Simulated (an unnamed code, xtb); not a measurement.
Isomers of C4H7NOS2 in order of energy

5 gas-phase structures of C4H7NOS2, from a drawn sample of its isomers (lower ones may exist). Each was relaxed with GFN2-xTB; where two conformers were screened, the lower at r2SCAN-D4/def2-SVP is listed:

A. `NC(=O)C1SCCS1`, a singlet
B. `CO[C@H](C#N)SSC`, a singlet
C. `CC(=S)SCC(N)=O`, a singlet
D. `[H]/N=C\[C@@H]1OCSCS1`, a singlet
E. `NC(=O)[C@@H]1CSCS1`, a singlet

**Question.** Make a reasoned guess at their ranking by r2SCAN-D4/def2-SVP single-point energy.

**Answer.** Calculated order at r2SCAN-D4/def2-SVP: C (0.000), E (0.007), A (0.045), D (1.855), B (1.973) eV. Less than 1 kcal/mol parts C and E; E and A, so the order within those pairs means little. CCSD(T)/def2-SVP + ΔMP2/def2-TZVPP after further relaxation puts E lowest instead.

Energies above the lowest of each column, in eV; the last columns are at B3LYP/def2-SVP geometries and were run for some of them only (a dash: not run or not comparable):

```tsv
structure	GFN2-xTB	HF/STO-3G	r2SCAN-D4/def2-SVP	B3LYP/def2-SVP	CCSD(T)/def2-SVP + ΔMP2/def2-TZVPP
C	0.272	1.567	0.000	0.000	0.235
E	0.000	0.000	0.007	0.003	0.000
A	0.009	0.024	0.045	0.125	0.131
D	1.273	0.766	1.855	–	–
B	1.061	0.844	1.973	–	–
```

Every level run on E puts it lowest or level with the lowest. CCSD(T)/def2-SVP + ΔMP2/def2-TZVPP orders those it was run on as E (0.000), A (0.131), C (0.235) eV. Flexible structures stand in one conformer each, not always the lowest. Frequencies (GFN2-xTB) were run for A, C, E alone. ΔMP2 is the change of the MP2 energy from the smaller to the larger basis.

Over these structures GFN2-xTB departs from r2SCAN-D4/def2-SVP by 0.395 eV on average once a common shift is removed. The r2SCAN-D4/def2-SVP energy: about 2.3 s on a shared host (unnamed code).

Hardware for the timed runs behind this: 4 threads of Arm Neoverse V1. The machines were shared with other jobs. The unnamed code was a development build.
